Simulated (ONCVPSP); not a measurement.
## Building the ONCV potential for No (PBEsol, fully relativistic).

ONCVPSP 4.0.1 input, shortened (lines: element, Z, core and valence counts, functional; n l f; lmax; l rc ep ncon nbas qcut; lloc lpopt rc5 dvloc0; l nproj debl; icmod fcfact rcfact), PBEsol, fully relativistic:

```
  No 102.00   14    3  -116133      upf
    1    0    2.00
    2    0    2.00
    2    1    6.00
    3    0    2.00
    3    1    6.00
    3    2   10.00
    4    0    2.00
    4    1    6.00
    4    2   10.00
    4    3   14.00
    5    0    2.00
    5    1    6.00
    5    2   10.00
    5    3   14.00
    6    0    2.00
    6    1    6.00
    7    0    1.00
    2
    0    1.55    0.00    4    8    6.30
    1    2.35    0.00    5    8    6.90
    2    2.55    0.34    3    8    3.20
    4    2    1.45    0.00
    0    2    0.90
    1    2    2.70
    2    3    2.90
    3    4.00    1.75
```

Open shells are filled in proportion to 2j + 1.

In the d channel the program set the typed energies aside and used 0.050, 2.950, 5.850 Ha (j = l + 1/2; the other j can differ).

All-electron outer shells of the reference configuration (PBEsol, scalar-relativistic, ld1.x):

```csv
shell,level (eV),outermost node (bohr),outermost maximum (bohr)
6p,-32.73,0.73,1.35
5f,-12.84,0.36,0.79
7s,-9.78,1.44,2.93
```

Calculated quality:

| Quantity | Value |
| --- | --- |
| Cutoffs needed | 19 Ha and 56 Ha (the cutoffs (Ha) at which the residual kinetic energy of the hardest occupied pseudo-wave falls to 1 and 0.1 mHa per electron) |
| Ghost test | ghosts flagged at negative energy: d3/2 at -864.6 eV; GHOST(+) flagged for s at 192.7 eV, d5/2 at 418.1 eV; a true bound ghost makes a file unfit for plane-wave use |
| Largest excitation error | -163 meV (all-electron minus pseudo) for 6s2 6p6 7s0, out of 4 test configurations |
| rms error of d²Exc/dni dnj | 14.82 mHa without and 3.24 mHa with the model core |

Generation and tests took about 9.4 s on one core of a shared server CPU.
